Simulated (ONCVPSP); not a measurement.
**Cutoff test, Mo, ONCV**

| Item | Value |
| --- | --- |
| Element | Mo |
| Generator | ONCVPSP 4.0.1 |
| Type | optimised norm-conserving Vanderbilt (ONCV) |
| Functional | PBE |
| Relativity | fully relativistic |
| Frozen core | [Kr] |
| Valence charge | 6 |
| Reference configuration | 4d4 5s2 |
| Partial waves | 5s: rc 2.90 bohr, ncon 4, nbas 8, qcut 2.5 1/bohr, 1 projector; p scattering state at 0.32 Ha: rc 3.05 bohr, ncon 3, nbas 6, qcut 2.6 1/bohr, 1 projector; 4d: rc 1.50 bohr, ncon 4, nbas 9, qcut 5.6 1/bohr, local |
| Local potential | the d channel |
| Core correction | none |

Open shells are filled in proportion to 2j + 1.

In the p channel the program set the typed energies aside and used 0.050 Ha (j = l + 1/2; the other j can differ).

Q: For each optimised wave give the share of its norm inside rc, the residual kinetic energy above qcut (Ha) and the cutoffs (Ha) for errors of 10, 1, 0.1 and 0.01 mHa per electron.

A:

```
               wave  norm inside rc  residual KE  10 mHa  1 mHa  0.1 mHa  0.01 mHa
                 5s           0.381      3.5e-04     1.6    2.7      6.0      18.5
p projector 1 j=3/2           0.387      6.3e-05     1.2    2.4      3.3       9.8
p projector 1 j=1/2           0.405      1.0e-04     1.1    2.4      3.8      11.0
           4d j=5/2           0.398      4.3e-03    13.8   28.8    122.2     141.6
           4d j=3/2           0.407      4.7e-03    14.0   30.1    123.5     142.4
```

The occupied waves need 30 Ha and 123 Ha for 1 and 0.1 mHa. Note: ghosts flagged at negative energy: s at -97.1 eV, p3/2 at -16.9 eV, p1/2 at -14.3 eV; no localised positive-energy state flagged. A true bound ghost makes a file unfit for plane-wave use. 1 of 4 tests not solved or not reliable.

Timing: the ONCVPSP run behind this took 3.6 s of wall time on one thread (processor not recorded).
